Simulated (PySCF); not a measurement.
# Dipole moment and polarisability of `CN[Si@@H](C#N)[SiH2]N`

Species: C2H9N3Si2.
Atom-mapped SMILES: `[CH3:1][NH:2][Si@@H:3]([C:4]#[N:5])[SiH2:6][NH2:7]` (hydrogens: H8, H9, H10 on C1; H11 on N2; H12 on Si3; H13, H14 on Si6; H15, H16 on N7)

Cartesian coordinates in Å at the GFN2-xTB level; atoms count from 1:
```xyz
16
C2H9N3Si2 angstrom
C     -1.7740   -0.5204   -1.0375
N     -1.7200    0.4856   -0.0018
Si    -0.3272    0.8268    0.9468
C     -0.0500   -0.4632    2.2955
N      0.1712   -1.2978    3.0521
Si     1.5748    0.8530   -0.3552
N      2.0044   -0.7990   -0.6091
H     -2.0571   -1.5045   -0.6478
H     -0.7928   -0.6068   -1.5002
H     -2.4986   -0.2312   -1.8017
H     -2.6299    0.6467    0.4050
H     -0.7190    2.0189    1.7086
H      2.6227    1.6745    0.2818
H      1.4094    1.3793   -1.7146
H      1.9904   -1.4375    0.1710
H      2.7882   -1.0153   -1.2043
```

Level: CAM-B3LYP/def2-SVPD (PySCF), static field, nuclei fixed, core orbitals frozen in the response. The polarisability tensor in these axes (au):

```
x   95.41  0.94 -0.49
y    0.94 90.97 -5.12
z   -0.49 -5.12 98.74
```

Problem. Diagonalise the tensor; give its mean and Δα, where Δα² is half the sum of the squared differences of the eigenvalues.

Solution. Principal values 88.37, 95.34 and 101.41 au; mean 95.04 au = 14.08 Å³ = 15.67 × 10⁻⁴⁰ C²·m²/J; Δα = 11.30 au (12 % of the mean).

Problem. What is the dipole moment, and where does it point?

Solution. (-0.27, 1.30, -2.94) D, 3.23 D in size, pointing from the negative to the positive side. Measured along this direction, the outermost atoms are N5 at the negative end and H14 at the positive end.

Problem. How large is μ²/3kT at 400 K beside α?

Solution. In Gaussian units μ²/3kT = 62.79 Å³ against 14.08 Å³, a ratio of 4.46; the Debye molar polarisation (4π/3)N_A(α + μ²/3kT) is 193.9 cm³/mol, leaving out the vibrational part.

Problem. What depolarisation ratio follows for Rayleigh scattering of linearly polarised light, taking the static tensor?

Solution. ρ = 3Δα²/(45ᾱ² + 4Δα²) = 382.9/(406468 + 510.5) = 0.000941.

Problem. Estimate the molar refractivity from the static electronic polarisability.

Solution. Lorentz–Lorenz: R = (4π/3)N_A α = 2.5225 cm³/(mol·Å³) × 14.08 Å³ = 35.5 cm³/mol, in the limit of long wavelengths.

Problem. Directions of the eigenvectors, and the extent of the frame along each?

Solution. Largest value along (-0.14, -0.45, 0.88), where the nuclei span 5.58 Å; middle along (0.99, 0.02, 0.17), 5.43 Å; least along (-0.09, 0.89, 0.44), 4.30 Å. The response follows the extents in order.

The structure is a single GFN2-xTB conformer in the gas phase; no vibrational or solvent corrections.

Cost: the TDDFT CAM-B3LYP/def2-SVPD run behind this (16 atoms in its input) took 1.8 min of wall time on one thread of Arm Neoverse N1, with a peak memory of 0.99 GiB. The host was shared with other jobs, which can slow a run.
